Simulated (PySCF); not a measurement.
Compound: C₅H₈N₂O₂Si.
Bonds: C1–O2, O2–C3, C3–O4 (double), C3–C5, C5–C6 (aromatic), C6–N7 (aromatic), N7–C8 (aromatic), C8–N9 (aromatic), N9–Si10, C5–N9 (aromatic). Hydrogens: H11, H12, H13 on C1; H14 on C6; H15 on C8; H16, H17, H18 on Si10.

The same species was optimised twice, with GFN2-xTB and with PBE0-D3(BJ)/def2-SVP (PySCF), and the same property calculations (PySCF, gas phase) were run on both structures.

```json
{"coordinate": "N9–Si10 (Å)", "GFN2-xTB": "1.773", "PBE0-D3(BJ)/def2-SVP": "1.803", "change": "+0.030"}
{"coordinate": "C8–N9 (Å)", "GFN2-xTB": "1.341", "PBE0-D3(BJ)/def2-SVP": "1.361", "change": "+0.020"}
{"coordinate": "C3–C5 (Å)", "GFN2-xTB": "1.435", "PBE0-D3(BJ)/def2-SVP": "1.451", "change": "+0.016"}
{"coordinate": "C6–N7 (Å)", "GFN2-xTB": "1.348", "PBE0-D3(BJ)/def2-SVP": "1.357", "change": "+0.009"}
{"coordinate": "C5–N9 (Å)", "GFN2-xTB": "1.374", "PBE0-D3(BJ)/def2-SVP": "1.383", "change": "+0.009"}
{"coordinate": "C3=O4 (Å)", "GFN2-xTB": "1.225", "PBE0-D3(BJ)/def2-SVP": "1.217", "change": "-0.008"}
{"coordinate": "C1–O2 (Å)", "GFN2-xTB": "1.422", "PBE0-D3(BJ)/def2-SVP": "1.418", "change": "-0.004"}
{"coordinate": "N7–C8 (Å)", "GFN2-xTB": "1.313", "PBE0-D3(BJ)/def2-SVP": "1.316", "change": "+0.003"}
{"coordinate": "O2–C3 (Å)", "GFN2-xTB": "1.329", "PBE0-D3(BJ)/def2-SVP": "1.327", "change": "-0.002"}
{"coordinate": "C5–C6 (Å)", "GFN2-xTB": "1.380", "PBE0-D3(BJ)/def2-SVP": "1.381", "change": "+0.001"}
{"coordinate": "C5–N9–Si10 (°)", "GFN2-xTB": "123.2", "PBE0-D3(BJ)/def2-SVP": "127.4", "change": "+4.2"}
{"coordinate": "C8–N9–Si10 (°)", "GFN2-xTB": "131.8", "PBE0-D3(BJ)/def2-SVP": "127.5", "change": "-4.3"}
{"coordinate": "C3–C5–N9 (°)", "GFN2-xTB": "116.6", "PBE0-D3(BJ)/def2-SVP": "118.7", "change": "+2.1"}
{"coordinate": "C3–C5–C6 (°)", "GFN2-xTB": "136.7", "PBE0-D3(BJ)/def2-SVP": "134.9", "change": "-1.8"}
{"coordinate": "O2–C3–C5 (°)", "GFN2-xTB": "115.8", "PBE0-D3(BJ)/def2-SVP": "114.1", "change": "-1.7"}
{"coordinate": "O4–C3–C5 (°)", "GFN2-xTB": "120.7", "PBE0-D3(BJ)/def2-SVP": "122.0", "change": "+1.3"}
{"coordinate": "C5–C6–N7 (°)", "GFN2-xTB": "109.2", "PBE0-D3(BJ)/def2-SVP": "110.0", "change": "+0.8"}
{"coordinate": "O2–C3–O4 (°)", "GFN2-xTB": "123.5", "PBE0-D3(BJ)/def2-SVP": "123.9", "change": "+0.4"}
{"coordinate": "C1–O2–C3–O4 (°)", "GFN2-xTB": "0", "PBE0-D3(BJ)/def2-SVP": "0", "change": "0"}
{"coordinate": "O2–C3–C5–C6 (°)", "GFN2-xTB": "0", "PBE0-D3(BJ)/def2-SVP": "0", "change": "0"}
```

Rotational constants: A = 1808, B = 996.5, C = 650.4 MHz (GFN2-xTB) against A = 1767, B = 956.2, C = 627.8 MHz (PBE0-D3(BJ)/def2-SVP). Point groups within 0.08 Å: Cs and Cs. Atoms that the bonding makes alike are paired by their places after alignment.

On the GFN2-xTB structure: HOMO (eV) -7.21 [PBE0/pcSseg-1]; LUMO (eV) -1.30 [PBE0/pcSseg-1]; dipole (D) 2.79 [PBE0/pcSseg-1]; GIAO shielding of C1 (ppm) 132.3 [PBE0/pcSseg-1]; GIAO shielding of O2 (ppm) 163.8 [PBE0/pcSseg-1]; GIAO shielding of C3 (ppm) 13.9 [PBE0/pcSseg-1]; GIAO shielding of O4 (ppm) -54.2 [PBE0/pcSseg-1]; GIAO shielding of C5 (ppm) 56.0 [PBE0/pcSseg-1]; GIAO shielding of C6 (ppm) 42.9 [PBE0/pcSseg-1]; GIAO shielding of N7 (ppm) -50.7 [PBE0/pcSseg-1]; GIAO shielding of C8 (ppm) 37.0 [PBE0/pcSseg-1].

Task: What do these properties become on the PBE0-D3(BJ)/def2-SVP structure?

Result: 
```csv
property,level,on GFN2-xTB,on PBE0-D3(BJ)/def2-SVP,change
HOMO (eV),PBE0/pcSseg-1,-7.21,-7.18,+0.03
LUMO (eV),PBE0/pcSseg-1,-1.30,-1.22,+0.08
dipole (D),PBE0/pcSseg-1,2.79,2.32,-0.47
"energy, GFN2-xTB geometry as zero (kcal/mol)",PBE0/pcSseg-1,0.0,-2.7,-2.7
GIAO shielding of C1 (ppm),PBE0/pcSseg-1,132.3,131.9,-0.4
GIAO shielding of O2 (ppm),PBE0/pcSseg-1,163.8,163.3,-0.5
GIAO shielding of C3 (ppm),PBE0/pcSseg-1,13.9,16.2,+2.3
GIAO shielding of O4 (ppm),PBE0/pcSseg-1,-54.2,-56.4,-2.2
GIAO shielding of C5 (ppm),PBE0/pcSseg-1,56.0,53.7,-2.3
GIAO shielding of C6 (ppm),PBE0/pcSseg-1,42.9,41.1,-1.8
GIAO shielding of N7 (ppm),PBE0/pcSseg-1,-50.7,-51.4,-0.7
GIAO shielding of C8 (ppm),PBE0/pcSseg-1,37.0,34.1,-2.9
```

The heavy atoms differ by 0.076 Å rms after alignment. Among bonds between heavy atoms N9–Si10 changes most (+0.030 Å). Changes are differences of the printed values. Neither structure is proved a minimum here.

Shape of the structure used: `[CH3:1][O:2][C:3](=[O:4])[c:5]1[cH:6][n:7][cH:8][n:9]1[SiH3:10]`: C1–O2–C3–O4 0°, O2–C3–C5–C6 0°.

Wall time of the runs with 18 atoms in the input: PBE0/pcSseg-1 NMR shielding (2 runs), 35 to 44 s each; PBE0-D3(BJ)/def2-SVP geometry optimisation, 2.2 min. They ran on one thread of Arm Neoverse V2. Each time covers all that its run computed. The hosts were shared, so the times are rough.
